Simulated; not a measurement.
`B[SiH2]C(F)Cl` + `BC` → `B[SiH2]B` + `CC(F)Cl`  (formal exchange of groups at the Si–C bond)

Program: an electronic-structure code. Geometries: PBE0-D4/def2-TZVP. ΔE: electronic, gas phase. CCSD(T)/CBS is the MP2 limit (def2-TZVPP, def2-QZVPP) plus CCSD(T) − MP2 in def2-TZVPP, frozen cores. This one scheme is used for every species. DFT in def2-TZVPP. One conformer a species, not always the lowest.

Question: Is it downhill or uphill in electronic energy at CCSD(T)/CBS, and by how much? (Estimate.)

Answer: Computed: Uphill: ΔE = +16.6 kJ/mol.

Question: What do these levels give: PBE-D4, PBE0-D4, HF/def2-TZVPP, SCS-MP2/def2-TZVPP, CCSD/def2-TZVPP, HF/CBS(def2)? (Best estimate.)

Answer: The calculation gave: PBE-D4 11.7, PBE0-D4 12.9, HF/def2-TZVPP 18.2, SCS-MP2/def2-TZVPP 19.9, CCSD/def2-TZVPP 14.8, HF/CBS(def2) 18.7 kJ/mol.

Largest T1 diagnostic among the species: 0.015.

Wall times of runs on species here: PBE0-D4/def2-TZVP vibrational analysis (3 runs), 38 to 86 s each. They ran on 2 threads of Arm Neoverse V1 (where recorded). Some shared hosts; development build.
